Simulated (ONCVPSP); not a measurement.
Cutoff test, U (Z = 92), ONCV

- Element: uranium
- Generator: ONCVPSP 4.0.1
- Type: optimised norm-conserving Vanderbilt (ONCV)
- Functional: PBEsol
- Relativity: scalar-relativistic
- Frozen core: [Xe] 4f14 5d10
- Valence charge: 14
- Reference configuration: 5f4 6s2 6p6 7s2
- Partial waves: 6s+7s: rc 2.20 bohr, ncon 4, nbas 8, qcut 6 1/bohr, 2 projectors; 6p: rc 2.95 bohr, ncon 4, nbas 8, qcut 6.2 1/bohr, 1 projector; d scattering state at 0.03 Ha: rc 2.50 bohr, ncon 4, nbas 8, qcut 3.3 1/bohr, 3 projectors, debl 3.5 Ha; 5f: rc 1.85 bohr, ncon 3, nbas 8, qcut 10.9 1/bohr, 2 projectors, debl 1.2 Ha
- Local potential: polynomial inside 1.20 bohr (lpopt 3, dvloc0 3 Ha)
- Core correction: Teter function, fcfact 2.5, rcfact 1.6

In the d channel the program set the typed energies aside and used 0.050, 3.550, 7.050 Ha.

Problem. For each optimised wave give the share of its norm inside rc, the residual kinetic energy above qcut (Ha) and the cutoffs (Ha) for errors of 10, 1, 0.1 and 0.01 mHa per electron.

Solution.

```
         wave  norm inside rc  residual KE  10 mHa  1 mHa  0.1 mHa  0.01 mHa
           6s           0.925      6.4e-07     9.4   12.2     14.3      16.0
           7s           0.053      5.4e-07     7.4   11.0     13.6      15.7
           6p           0.944      4.5e-09     3.5    8.2     11.2      13.4
d projector 1           0.046      1.9e-05     2.0    3.4      4.7       6.0
d projector 2           0.152      8.5e-02     6.9    9.9     35.3      48.0
d projector 3           0.128      1.6e+00    13.4   19.1     34.9      51.5
           5f           0.703      9.0e-06    32.4   39.4     45.6      55.0
f projector 2           0.172      1.7e-08    32.0   39.3     45.2      50.3
```

The occupied waves need 39 Ha and 46 Ha for 1 and 0.1 mHa. Note: ghosts flagged at negative energy: s at -42.2 eV, p at -5.3 eV; GHOST(+) flagged for d at 267.9 eV. A true bound ghost makes a file unfit for plane-wave use. 4 of 4 tests not solved or not reliable.

The ONCVPSP run behind this took 4.5 s of wall time on one thread (processor not recorded).
